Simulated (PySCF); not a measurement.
Geometries of 3 isomers of C4H9NOSi, from PBE0-D3(BJ)/def2-SVP geometry optimisation, gas phase (PySCF 2.14.0). One conformer each, no zero-point energy, no frequencies.

Question: Which is lowest in electronic energy at this level?
A.
```xyz
16
angstrom
O     -2.720   -0.958    0.738
C     -2.201   -0.033    0.172
C     -0.778   -0.009   -0.314
C      0.000   -1.286    0.007
N      1.402   -0.982   -0.208
Si     1.796    0.698   -0.039
C     -0.006    1.206    0.243
H     -2.771    0.914   -0.025
H     -0.829    0.108   -1.415
H     -0.231   -1.595    1.046
H     -0.343   -2.108   -0.644
H      2.045   -1.760   -0.162
H      2.425    1.304   -1.257
H      2.680    1.044    1.121
H     -0.171    1.299    1.331
H     -0.312    2.154   -0.222
```
B.
```xyz
16
angstrom
Si    -0.004   -0.003   -0.056
N      0.023   -0.004    1.685
C      0.046   -0.004    2.880
O      0.068   -0.003    4.051
C      1.771    0.037   -0.645
H      1.819    0.047   -1.745
H      2.323   -0.847   -0.288
H      2.289    0.934   -0.273
C     -0.937    1.524   -0.604
H     -0.985    1.577   -1.704
H     -0.444    2.438   -0.239
H     -1.968    1.516   -0.218
C     -0.872   -1.566   -0.607
H     -1.902   -1.601   -0.219
H     -0.342   -2.461   -0.245
H     -0.921   -1.619   -1.707
```
C.
```xyz
16
angstrom
O      2.650    1.672    0.989
C      2.150    0.957    0.149
N      0.818    0.699    0.088
C      0.187   -0.138   -0.924
C     -1.116   -0.652   -0.313
C     -1.788    0.498    0.454
Si    -0.326    1.374    1.276
H      2.751    0.444   -0.642
H      0.853   -0.966   -1.216
H     -0.027    0.448   -1.838
H     -1.771   -1.077   -1.090
H     -0.879   -1.471    0.388
H     -2.559    0.141    1.152
H     -2.279    1.198   -0.244
H     -0.392    2.861    1.239
H     -0.020    0.913    2.660
```

Answer: B. That is `C[Si](C)(C)N=C=O` (Si(NCO)Me3), 30.3 kcal/mol below the next.

| SMILES | atoms numbered as above | E (Eh) | relative (kcal/mol) | relative (kJ/mol) | dipole (D) |
| --- | --- | --- | --- | --- | --- |
| C[Si](C)(C)N=C=O | – | -576.65414 | 0.0 | 0.0 | 3.11 |
| O=CN1CCC[SiH2]1 | [O:1]=[CH:2][N:3]1[CH2:4][CH2:5][CH2:6][SiH2:7]1 | -576.60591 | 30.3 | 126.6 | 4.17 |
| O=C[C@@H]1CN[SiH2]C1 | [O:1]=[CH:2][C@@H:3]1[CH2:4][NH:5][SiH2:6][CH2:7]1 | -576.57634 | 48.8 | 204.3 | 1.80 |

Run times: 3 timed runs behind this (PBE0-D3(BJ)/def2-SVP geometry optimisation; inputs of 16 atoms) needed 46 s to 5.2 min of wall time each, on one thread of various AMD EPYC, Arm Neoverse and Intel Xeon processors. The hosts were shared, so the times are rough.
